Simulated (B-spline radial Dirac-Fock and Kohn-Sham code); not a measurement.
Magnetic form factor of the 4d shell of Mt⁶⁸⁺

System: the Mt⁶⁸⁺ ion in the configuration 1s2 2s2 2p6 3s2 3p6 3d10 4s2 4p6 4d5 (predicted ground configuration).

Input file task.json (cfg lists n, l and occupation; rrms is the nuclear radius in fm):

```json
{"items": [{
  "Z": 109,
  "q": 68,
  "cfg": [[1, 0, 2], [2, 0, 2], [2, 1, 6], [3, 0, 2], [3, 1, 6], [3, 2, 10], [4, 0, 2], [4, 1, 6], [4, 2, 5]],
  "A": 277,
  "rrms": 6.0196,
  "do": ["scatter"],
  "s": [0.0, 0.08, 0.1, 0.12, 0.15, 0.18, 0.23, 0.28, 0.35, 0.43, 0.53, 0.66, 0.81, 1.0, 1.24, 1.53, 1.89, 2.33, 2.88, 3.56, 4.4, 5.43, 6.71],
  "pz": [0, 0.1, 0.2, 0.3, 0.4, 0.5, 0.6, 0.8, 1.0, 1.2, 1.4, 1.6, 1.8, 2.0, 2.5, 3.0, 4.0, 5.0, 7.0, 10.0, 15.0, 20.0, 30.0, 40.0, 60.0, 100.0],
  "hv_scatter": [1000, 2000, 5000, 17479.3, 20000, 200000, 500000, 1000000]
}]}
```

Run with: `python xray_run.py task.json out`

Model: relativistic Hartree-Fock (Dirac-Fock) wave functions, averaged over the configuration. Program: a radial finite-basis atomic code. ⟨j_K⟩ is the integral of the 4d radial density with the spherical Bessel function j_K(4πsr), s = sin θ/λ.

| s (Å⁻¹) | ⟨j0⟩ | ⟨j2⟩ | ⟨j4⟩ |
| --- | --- | --- | --- |
| 0 | 1.0000 | 0.0000 | 0.0000 |
| 0.08 | 0.9968 | 0.0013 | 0.0000 |
| 0.1 | 0.9950 | 0.0020 | 0.0000 |
| 0.12 | 0.9928 | 0.0029 | 0.0000 |
| 0.15 | 0.9887 | 0.0045 | 0.0000 |
| 0.18 | 0.9838 | 0.0065 | 0.0000 |
| 0.23 | 0.9737 | 0.0105 | 0.0000 |
| 0.28 | 0.9612 | 0.0154 | 0.0001 |
| 0.35 | 0.9400 | 0.0237 | 0.0002 |
| 0.43 | 0.9107 | 0.0351 | 0.0005 |
| 0.53 | 0.8671 | 0.0517 | 0.0010 |
| 0.66 | 0.8007 | 0.0764 | 0.0024 |
| 0.81 | 0.7137 | 0.1074 | 0.0051 |
| 1 | 0.5941 | 0.1470 | 0.0109 |
| 1.24 | 0.4411 | 0.1909 | 0.0224 |
| 1.53 | 0.2739 | 0.2258 | 0.0424 |

Radial moments of the shell: ⟨r²⟩ = 0.06825, ⟨r⁴⟩ = 0.006795, ⟨r⁶⟩ = 0.0008808 in powers of bohr.

Values without a named source are computed, but for edge energies of neutral atoms, which are taken from tables.
